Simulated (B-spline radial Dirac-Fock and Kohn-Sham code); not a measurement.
# X-ray scattering factor of Cm⁴²⁺

System: curium as Cm⁴²⁺ in the configuration [Kr] 4d10 4f8.

The run's input, task.json:

```json
{"items": [{
  "Z": 96,
  "q": 42,
  "cfg": [[1, 0, 2], [2, 0, 2], [2, 1, 6], [3, 0, 2], [3, 1, 6], [3, 2, 10], [4, 0, 2], [4, 1, 6], [4, 2, 10], [4, 3, 8]],
  "A": 247,
  "rrms": 5.8153,
  "do": ["scatter"],
  "s": [0.0, 0.04, 0.05, 0.06, 0.07, 0.09, 0.11, 0.14, 0.17, 0.22, 0.27, 0.33, 0.41, 0.51, 0.64, 0.79, 0.99, 1.23, 1.52, 1.9, 2.36, 2.93, 3.64],
  "pz": [0, 0.1, 0.2, 0.3, 0.4, 0.5, 0.6, 0.8, 1.0, 1.2, 1.4, 1.6, 1.8, 2.0, 2.5, 3.0, 4.0, 5.0, 7.0, 10.0, 15.0, 20.0, 30.0, 40.0, 60.0, 100.0],
  "hv_scatter": [2000, 8047.8, 10000, 17479.3, 20000, 30000, 100000, 200000]
}]}
```

Command: `python xray_run.py task.json out`

Calculated with a radial finite-basis atomic code, using Dirac-Fock densities. f₀ is the Fourier transform of the spherical electron density, S the Waller-Hartree incoherent function, and s = sin θ/λ. The electron scattering factor follows from the Mott-Bethe formula f_e = 0.023934 Å⁻¹·(Z − f₀)/s².

```
s (Å⁻¹)      f₀       S  f_e (Å)
      0  54.000   0.000        –
   0.04  53.963   0.027  628.827
   0.05  53.942   0.043  402.650
   0.06  53.916   0.061  279.789
   0.07  53.886   0.083  205.707
   0.09  53.811   0.137  124.660
   0.11  53.718   0.205   83.634
   0.14  53.545   0.331   51.843
   0.17  53.331   0.486   35.337
   0.22  52.886   0.806   21.320
   0.27  52.335   1.201   14.336
   0.33  51.540   1.767    9.771
   0.41  50.273   2.659    6.511
   0.51  48.394   3.961    4.381
   0.64  45.565   5.876    2.947
   0.79  41.939   8.262    2.073
   0.99  36.888  11.495    1.444
   1.23  31.103  15.172    1.027
   1.52  25.224  19.144    0.733
    1.9  19.810  23.647    0.505
   2.36  16.025  28.295    0.344
   2.93  13.345  32.959    0.230
   3.64  10.743  37.219    0.154
```

f₀ starts at the number of electrons, 54, and has fallen to half at s ≈ 1.43 Å⁻¹. The sum of ⟨r²⟩ over the electrons is 3.172 bohr². For an ion f_e diverges as s goes to zero, because of the net charge.
